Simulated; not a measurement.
The numbers below are computed, except where a source is named.
All-electron atom: Eu2+ in [Xe] 4f7 (the NIST ground configuration).

Level of theory: scalar-relativistic Kohn-Sham, PBEsol, spin-polarised, spherical densities, finite nucleus; open shells are filled with parallel spins first (spin-orbit coupling, left out, can overturn this in heavy ions); Fermi nuclear charge, rms radius 5.1115 fm (a radial shooting solver on a logarithmic mesh with Libxc functionals).

Energy parts (eV):
total: -294950.11
kinetic: 315921.51
electron-nucleus: -718227.30
Hartree: 113840.51
exchange-correlation: -6484.82

Orbitals (lengths in bohr, moments of r in powers of bohr; <r^-3> diverges for s and p1/2; r(90%) holds 90 % of the orbital's charge):
| orbital | occ. | eigenvalue (eV) | <r^-3> | r(90%) | <r^2> |
|---|---|---|---|---|---|
| 1s up | 1 | -48354.70 | - | 0.0404 | 0.0006797 |
| 1s down | 1 | -48354.70 | - | 0.0404 | 0.0006797 |
| 2s up | 1 | -7951.275 | - | 0.147 | 0.01069 |
| 2s down | 1 | -7951.222 | - | 0.147 | 0.01069 |
| 2p up | 3 | -7087.324 | 10770 | 0.137 | 0.008594 |
| 2p down | 3 | -7087.287 | 10770 | 0.137 | 0.008593 |
| 3s up | 1 | -1759.954 | - | 0.366 | 0.07128 |
| 3s down | 1 | -1757.616 | - | 0.366 | 0.07116 |
| 3p up | 3 | -1491.014 | 2242 | 0.371 | 0.07141 |
| 3p down | 3 | -1488.689 | 2247 | 0.371 | 0.07126 |
| 3d up | 5 | -1130.803 | 303.6 | 0.352 | 0.06012 |
| 3d down | 5 | -1129.009 | 304.3 | 0.352 | 0.05995 |
| 4s up | 1 | -361.4047 | - | 0.814 | 0.3622 |
| 4s down | 1 | -355.8431 | - | 0.814 | 0.3620 |
| 4p up | 3 | -272.9498 | 497.0 | 0.873 | 0.4094 |
| 4p down | 3 | -267.4023 | 496.5 | 0.873 | 0.4094 |
| 4d up | 5 | -149.6948 | 55.89 | 0.985 | 0.4977 |
| 4d down | 5 | -144.1742 | 55.75 | 0.987 | 0.4992 |
| 4f up | 7 | -17.6512 | 6.949 | 1.63 | 1.173 |
| 4f down | 0 | -12.8867 | 6.456 | 1.85 | 1.469 |
| 5s up | 1 | -59.3328 | - | 1.98 | 2.115 |
| 5s down | 1 | -56.1891 | - | 2.02 | 2.191 |
| 5p up | 3 | -38.1035 | 67.07 | 2.35 | 2.914 |
| 5p down | 3 | -35.7502 | 62.02 | 2.41 | 3.062 |
| 5d up | 0 | -13.9177 | 3.423 | 3.80 | 7.106 |
| 5d down | 0 | -12.9076 | 2.942 | 3.98 | 7.771 |
| 6s up | 0 | -13.9731 | - | 5.00 | 13.62 |
| 6s down | 0 | -13.3986 | - | 5.09 | 14.14 |

The highest occupied level is 4f up at -17.651 eV. The spin density at the nucleus is 0.80 e/bohr^3 (1s 0.02, 2s -0.89, 3s -13.88, 4s 1.02, 5s 14.54). The density falls to 0.001 e/bohr^3 at r = 3.47 bohr. For comparison, the ionisation energy in NIST's Atomic Spectra Database is 24.84 eV (semi-empirical). In exact Kohn-Sham theory the highest level is minus the ionisation energy, but local and semilocal functionals leave it too shallow, through self-interaction and a potential that decays too fast; potentials with the right tail come closer.

Run on one thread of a shared host, so times are rough (Intel(R) Xeon(R) Platinum 8259CL CPU @ 2.50GHz): 0.41 s of CPU time, 0.41 s wall, 15 iterations on 2299 mesh points.
